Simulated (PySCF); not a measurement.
An unknown gives this computed stick spectrum. Computed with TDDFT B3LYP/def2-SVPD, vertical, gas phase, core orbitals frozen in the response in PySCF 2.14.0, density-fitted response routines. Geometries: GFN2-xTB, one conformer each.

| state | λ (nm) | f |
| --- | --- | --- |
| S1 | 165.9 | 0.016 |
| S2 | 154.8 | 0.0041 |
| S3 | 153.2 | 0.022 |
| S4 | 143.3 | 0.016 |
| S5 | 141.5 | 0.0011 |
| S6 | 139.1 | 0.0014 |
| S7 | 136.9 | 0.117 |
| S8 | 134.9 | 0.026 |

Orbital energies (eV): HOMO-3 -10.87, HOMO-2 -10.29, HOMO-1 -9.59, HOMO -8.98, LUMO -0.43, LUMO+1 0.00, LUMO+2 0.66.

Problem. Which structure fits? All have the formula C3H6F4Si.
A. `CC[Si@@H](F)C(F)(F)F`
B. `C[C@@](F)([SiH3])C(F)(F)F`
C. `C[Si@H](F)CC(F)(F)F`
D. `F[C@@H](C[SiH3])C(F)(F)F`

Solution. A. Its S1, at 7.47 eV, is the lowest among the candidates; the nearest of the others has S1 at 7.82 eV. S1 is HOMO→LUMO (97%). Löwdin shares by element: HOMO carbon 46%, silicon 18% (atoms not listed hold the other 36%); LUMO silicon 34%, hydrogen 12% or more, fluorine 11% or more, carbon 8% or more (atoms not listed hold the other 36%). At the same level the other candidates give, for their lowest levels:
- `C[C@@](F)([SiH3])C(F)(F)F`: 158 nm (f 0.041); 151 nm (f 0.005); 147 nm (f 0.188); 145 nm (f 0.053); 141 nm (f 0.008); T1 7.25 eV; HOMO -8.87, LUMO -0.16 eV
- `F[C@@H](C[SiH3])C(F)(F)F`: 151 nm (f 0.016); 144 nm (f 0.055); 143 nm (f 0.014); 142 nm (f 0.086); 139 nm (f 0.140); T1 7.75 eV; HOMO -9.18, LUMO -0.08 eV
- `C[Si@H](F)CC(F)(F)F`: 153 nm (f 0.008); 148 nm (f 0.018); 145 nm (f 0.073); 140 nm (f 0.038); 139 nm (f 0.004); T1 7.75 eV; HOMO -9.22, LUMO 0.04 eV

Conformer computed: `[CH3:1][CH2:2][Si@@H:3]([F:4])[C:5]([F:6])([F:7])[F:8]`: C1–C2–Si3–F4 64°, C2–Si3–C5–F6 70°.
Triplets come from the Tamm–Dancoff approximation.

Time and hardware: 4 timed runs behind this (TDDFT B3LYP/def2-SVPD; inputs of 14 atoms) took 85 to 94 s of wall time each, on one thread of Arm Neoverse N1. The hosts were shared with other jobs.
